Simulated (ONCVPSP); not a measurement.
# Plane-wave convergence, ONCV potential for In (Z = 49)

```
Element                 : indium
Generator               : ONCVPSP 4.0.1
Type                    : optimised norm-conserving Vanderbilt (ONCV)
Functional              : LDA (Perdew-Wang 92)
Relativity              : scalar-relativistic
Frozen core             : [Kr] 4d10
Valence charge          : 3
Reference configuration : 5s1 5p2
Partial waves           : 5s: rc 2.30 bohr, ncon 4, nbas 9, qcut 2.9 1/bohr, 2 projectors, debl 0.9 Ha; 5p: rc 2.85 bohr, ncon 4, nbas 7, qcut 3 1/bohr, 2 projectors, debl 3.9 Ha
Local potential         : polynomial inside 2.00 bohr (lpopt 5, dvloc0 0 Ha)
Core correction         : Teter function, fcfact 1.75, rcfact 1.3
```

For each optimised wave give the share of its norm inside rc, the residual kinetic energy above qcut (Ha) and the cutoffs (Ha) for errors of 10, 1, 0.1 and 0.01 mHa per electron.

```tsv
wave	norm inside rc	residual KE	10 mHa	1 mHa	0.1 mHa	0.01 mHa
5s	0.450	2.2e-03	3.1	7.1	39.0	46.9
s projector 2	0.213	4.5e-03	3.7	7.2	24.6	55.4
5p	0.375	2.6e-04	1.0	3.2	8.3	16.8
p projector 2	0.144	8.6e-02	11.2	22.8	26.5	34.3
```

The occupied waves need 7.1 Ha and 39 Ha for 1 and 0.1 mHa. The cutoffs count occupied waves only; projector 2 of the p channel, the hardest unoccupied one, needs 23 Ha at the loose tolerance. Note: no bound ghost flagged; GHOST(+) flagged for s at 56.5 eV, p at 130.1 eV.

The ONCVPSP run behind this took 3.2 s of wall time on one thread (processor not recorded).
